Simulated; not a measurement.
Reactions of CH$_{7}$N$_{3}$S, SMILES `NC(N)(N)S`.

Isolated molecules relaxed with PBE0-D4/def2-TZVP; ΔE leaves out vibrations. CCSD(T)/CBS is the MP2 limit (def2-TZVPP, def2-QZVPP) plus CCSD(T) − MP2 in def2-TZVPP, frozen cores. This one scheme is used for every species, atoms too. For atomizations the MP2-based limit and the directly extrapolated one differ by several kJ/mol either way, and by 10 to 25 for some Ge, Se and Sn compounds, so smaller differences from it don't rank the levels. Functionals use def2-TZVPP. Open shells (•) are unrestricted, without spin–orbit coupling. Spin–orbit coupling would lower the free atoms: a little for C, S. One conformer a species, not always the lowest.

```csv
reaction,CCSD(T)/CBS(def2) (eV)
`NC(N)(N)S` + H–F → `NC(N)(N)F` + H₂S,?
`NC(N)(N)S` + SiH₄ → `NC(N)([SiH3])S` + NH₃,-0.11
`NC(N)(N)S` + H₂ → `NC(N)S` + NH₃,?
`NC(N)(N)S` → C• + 7 H• + 3 N• + S•,42.91
`NC(N)(N)S` + H–F → `NC(N)(F)S` + NH₃,0.04
`NC(N)(N)S` + H₂ → `NC(N)N` + H₂S,-0.48
```

Question: Fill in the missing values. (Estimate.)

Answer: the program gave: `NC(N)(N)S` + H–F → `NC(N)(N)F` + H₂S: -0.12 eV; `NC(N)(N)S` + H₂ → `NC(N)S` + NH₃: -0.55 eV.

Largest T1 diagnostic: 0.012, for `NC(N)([SiH3])S`.

Wall times of runs on species here (2 to 13 atoms): PBE0-D4/def2-TZVPP single point (11 runs), 0.05 to 5.5 s each; PBE0-D4/def2-TZVP vibrational analysis (10 runs), 0.15 s to 4.5 min each. They ran on 2 to 4 threads of various AMD EPYC, Arm Neoverse and Intel Xeon processors (where recorded). Some hosts were shared with other jobs. The program was a development build.
